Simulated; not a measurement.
`C#COCCS` and `[SiH3]OCCS` differ in one atom or group.

PBE0-D4/def2-TZVP geometries, multiplicity 1. Each molecule was computed in one conformer, which needn't be the lowest.

```tsv
property	`C#COCCS`
LUMO energy (PBE/def2-TZVPP) / eV	-0.82
HOMO–LUMO gap (ωB97M-V/def2-TZVPP) / eV	11.15
HOMO–LUMO gap (B3LYP/def2-TZVPP) / eV	6.63
size of the dipole moment (B3LYP/def2-TZVPP) / D	1.01
size of the dipole moment (ωB97M-V/def2-TZVPP) / D	1.03
HOMO energy (ωB97M-V/def2-TZVPP) / eV	-9.26
```

(1) Give the same properties after the change, and the shifts. (Best estimate.)

## Answers

(1) Computed: 
```tsv
property	`[SiH3]OCCS`	shift
LUMO energy (PBE/def2-TZVPP) / eV	-0.81	0.01
HOMO–LUMO gap (ωB97M-V/def2-TZVPP) / eV	11.04	-0.11
HOMO–LUMO gap (B3LYP/def2-TZVPP) / eV	6.64	0.01
size of the dipole moment (B3LYP/def2-TZVPP) / D	0.98	-0.03
size of the dipole moment (ωB97M-V/def2-TZVPP) / D	0.96	-0.07
HOMO energy (ωB97M-V/def2-TZVPP) / eV	-9.28	-0.02
```

Dipoles are sizes alone; their direction can turn.

B3LYP here is the variant with VWN-RPA as its local correlation; programs differ in this.

Positive LUMOs are unbound, so they and the gaps depend on the basis.

Wall times of runs on species here (12 to 13 atoms): PBE0-D4/def2-TZVPP single point (2 runs), 3.9 to 4.9 s each; B97M-V/def2-TZVPP single point, 15 s; PBE0-D4/def2-TZVP relaxation (2 runs), 37 s each; PBE0-D4/def2-TZVP vibrational analysis, 4.7 min. They ran on 4 threads of Arm Neoverse V2 (where recorded). Some hosts were shared, so the times are rough. The program was a development build.
